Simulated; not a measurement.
Results of a calculation; reference values are marked as such.
Ionisation ladder of caesium, from Cs I to Cs XXII. Each ion is in the ground configuration listed by NIST, and IE = E(next ion) - E(this ion). Code: a radial shooting solver on a logarithmic mesh with Libxc functionals. Model: scalar-relativistic Kohn-Sham, PBEsol, spin-polarised, spherical densities, finite nucleus; open shells are filled with parallel spins first (spin-orbit coupling, left out, can overturn this in heavy ions); Fermi nuclear charge, rms radius 4.8041 fm.

species       configuration  E (hartree)  IE, Delta-SCF (eV)  -e(HOMO) (eV)     HOMO  <r> HOMO (bohr)  IE, NIST (eV)       kind  error (eV)
Cs I               [Xe] 6s1   -7783.5147               3.934          2.290    6s up             5.57          3.894       exp.      +0.040
Cs II                  [Xe]   -7783.3702              23.481         18.685       5p             2.07         23.157       exp.      +0.323
Cs III    [Kr] 4d10 5s2 5p5   -7782.5073              33.444         28.390  5p down             1.99         33.195  semi-emp.      +0.249
Cs IV     [Kr] 4d10 5s2 5p4   -7781.2782              43.776         38.580  5p down             1.92             43     theory      +0.776
Cs V      [Kr] 4d10 5s2 5p3   -7779.6695              57.975         52.194    5p up             1.85             56     theory      +1.975
Cs VI     [Kr] 4d10 5s2 5p2   -7777.5390              69.762         63.846    5p up             1.79             69     theory      +0.662
Cs VII    [Kr] 4d10 5s2 5p1   -7774.9753              81.692         75.746    5p up             1.75             83     theory      -1.208
Cs VIII       [Kr] 4d10 5s2   -7771.9731              111.37         104.76       5s             1.54            110  semi-emp.        +1.3
Cs IX         [Kr] 4d10 5s1   -7767.8803              126.67         119.88    5s up             1.51          125.6  semi-emp.        +1.1
Cs X              [Kr] 4d10   -7763.2252              210.39         197.72       4d            0.812            213       exp.        -2.9
Cs XI              [Kr] 4d9   -7755.4936              236.30         223.30  4d down            0.797            233     theory        +3.3
Cs XII             [Kr] 4d8   -7746.8096              262.88         249.56  4d down            0.783            261     theory        +1.9
Cs XIII            [Kr] 4d7   -7737.1489              290.06         276.46  4d down            0.769            289     theory        +1.1
Cs XIV             [Kr] 4d6   -7726.4892              317.78         303.93  4d down            0.757            316     theory        +1.8
Cs XV              [Kr] 4d5   -7714.8110              353.96         339.39    4d up            0.742            352     theory        +2.0
Cs XVI             [Kr] 4d4   -7701.8030              383.71         368.85    4d up            0.731            382     theory        +1.7
Cs XVII            [Kr] 4d3   -7687.7018              414.03         398.90    4d up            0.720            413     theory        +1.0
Cs XVIII           [Kr] 4d2   -7672.4864              444.87         429.49    4d up            0.710            445     theory        -0.1
Cs XIX             [Kr] 4d1   -7656.1376              476.18         460.58    4d up            0.700            476     theory        +0.2
Cs XX                  [Kr]   -7638.6384              603.54         587.38       4p            0.665            597     theory        +6.5
Cs XXI    [Ar] 3d10 4s2 4p5   -7616.4588              636.29         620.16  4p down            0.659            629     theory        +7.3
Cs XXII   [Ar] 3d10 4s2 4p4   -7593.0755              668.76         652.85  4p down            0.652            666     theory        +2.8

Reference values: NIST Atomic Spectra Database (exp. = measured, semi-emp. = semi-empirical, theory = theoretical value adopted there). Errors are taken from the NIST values before rounding. The ionisation energy per charge of the ion left behind rises most, in proportion, at Cs II ([Xe]), from 3.934 to 11.740 eV. Against the entries that are not theoretical the mean signed error is +0.6 % and the largest +1.4 %. Open shells are spherical and high-spin; term and fine-structure splittings are not resolved. Spin-orbit splitting is averaged out at the scalar-relativistic level.

Timing: 23 timed runs behind this took 0.16 to 0.24 s of wall time each (median 0.2 s), on one thread (processor not recorded).
